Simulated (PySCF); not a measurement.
Computed properties of trans-Ga2(mu-F)2(H)2(F)2 (F₄Ga₂H₂), SMILES [F][GaH][F].[GaH]([F])[F] (of the two monomers; the molecule is their bridged dimer), neutral, multiplicity 1

trans-Ga2(mu-F)2(H)2(F)2 (F₄Ga₂H₂), SMILES [F][GaH][F].[F][GaH][F] (of the two monomers; the molecule is their bridged dimer), neutral, multiplicity 1. Coordinates come from a TPSSh-D3(BJ)/def2-SVP optimisation. The isomer is the one that the SMILES or the coordinates give; other isomers of the formula were not compared. The values are those of a single conformer. All values are computed for the isolated molecule unless a solvent is named; none is compared with measurement here.

**Structure.** The optimised structure has C2h symmetry. Two fluorines bridge the gallium atoms, and each gallium also carries one terminal hydrogen and one terminal fluorine, with the two hydrogens trans to each other. All 18 harmonic modes at TPSSh-D3(BJ)/def2-SVP (PySCF) are real, so it is a minimum.

**Vibrations.** The strongest infrared lines (harmonic, unscaled, degenerate partners summed) lie at 476 cm⁻¹ (346 km/mol, F 70 %, Ga 22 %, H 8 %), 550 cm⁻¹ (183 km/mol, H 85 %, Ga 9 %), 2113 cm⁻¹ (115 km/mol, H 99 %). The softest mode is at 51 cm⁻¹ and the zero-point energy is 15.2 kcal/mol.

**Electronic structure.** PBE0/def2-TZVP (PySCF) places the frontier levels at -10.30 and -0.78 eV, a gap of 9.52 eV, and gives a dipole moment of 0.00 D and a mean polarisability of 47.6 bohr³. PBE/def2-TZVP (PySCF) at the same geometry gives -8.66 and -1.81 eV, so its gap is 2.67 eV narrower. An orbital gap is neither the optical nor the fundamental gap.

**Excitations.** TDDFT-M06-2X/def2-SVPD (PySCF) has S1 at 8.68 eV (143 nm, f = 0.000, dark); the most intense of the 10 singlets computed lies at 9.23 eV (f = 0.58). T1 (TDA) is at 7.76 eV. TDDFT-PBE/def2-SVPD (PySCF) puts S1 at 7.11 eV. No vertical singlet excitation falls in the visible range (under 3.1 eV).

**NMR.** GIAO shifts at B3LYP/pcSseg-1 (PySCF) (non-relativistic, atoms alike by connectivity averaged): ¹H at 5.4 ppm against TMS; ¹⁹F from -172.6 to -162.6 ppm against CFCl3.
